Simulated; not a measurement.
The neptunium ion Np80+, 13 electrons, occupied as [Ne] 3s2 3p1. Calculated with a radial shooting solver on a logarithmic mesh with Libxc functionals: scalar-relativistic Kohn-Sham, PBE, spin-unpolarised, spherical densities, point nucleus.

Unscreened Slater integrals over Kohn-Sham orbitals (hartree).

\begin{tabular}{lr}
integral & value \\ \hline
F0(3p,3p) & 6.5764 \\
F2(3p,3p) & 3.2623 \\
F0(3p,3s) & 6.5936 \\
G1(3p,3s) & 4.2785 \\
F0(3p,2p) & 8.7058 \\
F2(3p,2p) & 2.2832 \\
G0(3p,2p) & 0.92826 \\
G2(3p,2p) & 1.0301 \\
F0(3p,2s) & 8.5416 \\
G1(3p,2s) & 0.74128 \\
F0(3s,3s) & 6.6280 \\
F0(3s,2p) & 8.6336 \\
G1(3s,2p) & 0.93466 \\
F0(3s,2s) & 8.5402 \\
G0(3s,2s) & 0.76270 \\
F0(2p,2p) & 17.561 \\
F2(2p,2p) & 8.2529 \\
F0(2p,2s) & 16.745 \\
G1(2p,2s) & 9.7618 \\
F0(2s,2s) & 16.275 \\
\end{tabular}

Derived for the open shells (J is the average intra-shell exchange parameter used in DFT+U). 3p: J = F2/5 = 0.6525 hartree.

The run behind this took 0.06 s of wall time on one thread (processor not recorded).
